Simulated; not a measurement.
Reactions of `[F][AlH][S][SiH3]`.

Calculated with an electronic-structure code (gas phase, PBE0-D4/def2-TZVP geometries, no zero-point term in ΔE). CCSD(T)/CBS is the MP2 limit (def2-TZVPP, def2-QZVPP) plus CCSD(T) − MP2 in def2-TZVPP, frozen cores. This one scheme is used for every species. Functionals use def2-TZVPP. One conformer a species, not always the lowest.

| reaction | CCSD(T)/CBS(def2) (kJ/mol) |
| --- | --- |
| `[F][AlH][S][SiH3]` + `CC1[SiH2]S1` → `[SiH3]C1[SiH2]S1` + `C[S][AlH][F]` | ? |
| `[F][AlH][S][SiH3]` + `C[SiH]1[CH2][Al]1[SH]` → `[CH3][Al]([F])[S][SiH3]` + `[SH][Al]1[CH2][SiH2]1` | -8 |
| `[F][AlH][S][SiH3]` + SiH₄ → `[SiH3][AlH][S][SiH3]` + H–F | 176 |
| `[F][AlH][S][SiH3]` + CH₃SH → `C[S][AlH][F]` + `[SiH3]S` | 13 |

Q: Fill in the missing values. (Estimate.)

A: the program gave: `[F][AlH][S][SiH3]` + `CC1[SiH2]S1` → `[SiH3]C1[SiH2]S1` + `C[S][AlH][F]`: +73.9 kJ/mol.

Largest T1 diagnostic: 0.013, for `[SH][Al]1[CH2][SiH2]1`.

Wall-clock times of runs on species here: PBE0-D4/def2-TZVP vibrational analysis (11 runs), 1.2 s to 3.8 min each. They ran on 2 to 4 threads of various AMD EPYC, Arm Neoverse and Intel Xeon processors (where recorded). Some shared hosts; development build.
